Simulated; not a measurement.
Isoelectronic series with 16 electrons, each ion in its NIST ground configuration. Method: scalar-relativistic Kohn-Sham, BLYP, spin-polarised, spherical densities, point nucleus; open shells are filled with parallel spins first (spin-orbit coupling, left out, can overturn this in heavy ions); computed with a radial shooting solver on a logarithmic mesh with Libxc functionals. Total energies (hartree) and mean radii <r> (bohr):

ion    configuration  E (hartree)  3p down   3p up
S       [Ne] 3s2 3p4   -399.25990    2.137   2.045
Cr8+    [Ne] 3s2 3p4  -1028.55810   0.8322  0.8280
Ge16+   [Ne] 3s2 3p4  -1967.56337   0.5349  0.5336
Zr24+   [Ne] 3s2 3p4  -3224.98398   0.3947  0.3941
Cd32+   [Ne] 3s2 3p4  -4813.42223   0.3123  0.3119
Ba40+   [Ne] 3s2 3p4   -6749.7512   0.2577  0.2575
Gd48+   [Ne] 3s2 3p4   -9056.1090   0.2188  0.2186
Hf56+   [Ne] 3s2 3p4  -11761.4792   0.1895  0.1894
Hg64+   [Ne] 3s2 3p4  -14904.2004   0.1666  0.1665
Ra72+   [Ne] 3s2 3p4  -18536.1197   0.1482  0.1481
Cm80+   [Ne] 3s2 3p4  -22729.9115   0.1330  0.1329

Cost: 11 timed runs behind this took 0.13 to 0.16 s of wall time each (median 0.16 s), on one thread (processor not recorded).
